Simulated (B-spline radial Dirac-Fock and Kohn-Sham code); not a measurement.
Ionisation of each subshell: Po⁸⁰⁺

System: polonium as Po⁸⁰⁺, 1s2 2s2; nuclear rms radius 5.5628 fm (A = 209).

Method: Dirac-Fock (average of configuration) total-energy differences with a finite nucleus, the Breit interaction including its frequency dependence, and self-energy and vacuum-polarisation corrections. Computed with a radial atomic solver. Correlation and solid-state effects are left out. Energies are counted from the vacuum level.

All terms are in eV, carry their sign (relaxation lowers the binding energy) and add up to the binding energy; ⟨r⟩ is the mean radius of the orbital in the initial state.

| subshell | −ε (Koopmans) | relaxation | Gaunt | retardation | self-energy | vacuum polarisation | binding energy | ⟨r⟩ (bohr) |
| --- | --- | --- | --- | --- | --- | --- | --- | --- |
| K | 104410.3 | -6.58 | -269.04 | 2.98 | -241.60 | 53.14 | 103949.2 | 0.015 |
| L1 | 26050.1 | -0.40 | -33.37 | 3.01 | -40.75 | 8.46 | 25987.0 | 0.062 |

For the deepest level, K (1s), the Breit terms make up -0.256 % of the binding energy, QED -0.181 % and orbital relaxation -0.006 %.

Going to the tabulated ground configuration of the next ion removes an electron from L1 (2s), computed at 25987.0 eV. NIST lists 25990 ± 150 eV as the ionisation energy of this species (theoretical), +2.99 eV from the computed value, within the stated uncertainty.
